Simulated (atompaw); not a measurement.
**PBE PAW (atompaw) dataset for In (Z = 49), scalar-relativistic all-electron reference.**

atompaw 4.2.0.5 input, output lines left out:

```
In 49
GGA-PBE scalarrelativistic loggrid 1500 logderivrange -3 5 201
5 5 4 0 0 0
5 1 1
0 0 0
c
c
c
c
v
c
c
c
v
c
v
2
2.35 2.35 2.35 1.95
y
4
n
y
0.25
n
y
0.05
n
bloechl gaussian
bessel
```

All-electron outer shells of the reference configuration (PBE, scalar-relativistic, ld1.x):

| shell | level (eV) | outermost node (bohr) | outermost maximum (bohr) |
| --- | --- | --- | --- |
| 4s | -119.66 | 0.41 | 0.77 |
| 4p | -78.13 | 0.42 | 0.82 |
| 4d | -18.62 | 0.40 | 0.94 |
| 5s | -8.21 | 1.02 | 2.16 |
| 5p | -2.52 | 1.14 | 2.85 |

(1) Is a potential produced?

Answers

(1) No. atompaw 4.2.0.5 stopped with "atompaw: The overlap operator has at least one negative eigenvalue!": the overlap operator built from these waves and projectors is not positive definite.

Time and hardware: the atompaw run behind this lasted 3.5 s of wall time on one thread (processor not recorded).
